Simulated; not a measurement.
The numbers below are computed, except where a source is named.
How relativity changes the ionisation of the radium ion Ra3+ ([Hg] 6p5) to Ra4+ ([Hg] 6p4). Spin-unpolarised spherical Kohn-Sham, BLYP, point nucleus unless stated (finite: rms radius 5.7211 fm), a radial shooting solver on a logarithmic mesh with Libxc functionals. A level marked "c x" has the speed of light scaled by that factor and shares open shells by 2j + 1; other Dirac levels either fill j = l - 1/2 first or share by 2j + 1.

non-rel.: E(Ra3+) (hartree) -23097.3679; E(Ra4+) (hartree) -23095.7714; IE (eV) 43.444; HOMO 6p; <r> HOMO (bohr) 2.055
scalar-rel.: E(Ra3+) (hartree) -24973.6917; E(Ra4+) (hartree) -24972.0657; IE (eV) 44.244; HOMO 6p; <r> HOMO (bohr) 2.000
scalar-rel., finite nucleus: E(Ra3+) (hartree) -24962.3209; E(Ra4+) (hartree) -24960.6948; IE (eV) 44.250; HOMO 6p; <r> HOMO (bohr) 2.000
Dirac, 2j+1 shares: E(Ra3+) (hartree) -25049.6717; E(Ra4+) (hartree) -25048.0300; IE (eV) 44.672; HOMO 6p3/2; <r> HOMO (bohr) 2.064
Dirac, low j first: E(Ra3+) (hartree) -25049.7481; E(Ra4+) (hartree) -25048.1943; IE (eV) 42.281; HOMO 6p3/2; <r> HOMO (bohr) 2.067
Dirac, 2j+1 shares, finite nucleus: E(Ra3+) (hartree) -25038.1113; E(Ra4+) (hartree) -25036.4695; IE (eV) 44.676; HOMO 6p3/2; <r> HOMO (bohr) 2.063
Dirac, c x 3: E(Ra3+) (hartree) -23273.6703; E(Ra4+) (hartree) -23272.0701; IE (eV) 43.546; HOMO 6p3/2; <r> HOMO (bohr) 2.055
Dirac, c x 10: E(Ra3+) (hartree) -23112.9290; E(Ra4+) (hartree) -23111.3321; IE (eV) 43.453; HOMO 6p3/2; <r> HOMO (bohr) 2.055

NIST Atomic Spectra Database: 41 eV (theoretical). The relativistic part of the total energy of Ra3+ is -1941 hartree (Dirac, 2j+1 shares, finite nucleus), 8.4 % of the non-relativistic value. Spin polarisation and multiplet splitting of open shells are left out at every level.

Beside tabulated values, note that relativity, absent from the non-relativistic runs, is large for the heavy elements, and spin-unpolarised runs miss the spin-polarisation part of the exchange energy of open shells, and scalar-relativistic runs lack spin-orbit coupling.

Timing: 16 timed runs behind this took 0.14 to 0.22 s of wall time each (median 0.2 s), on one thread (processor not recorded).
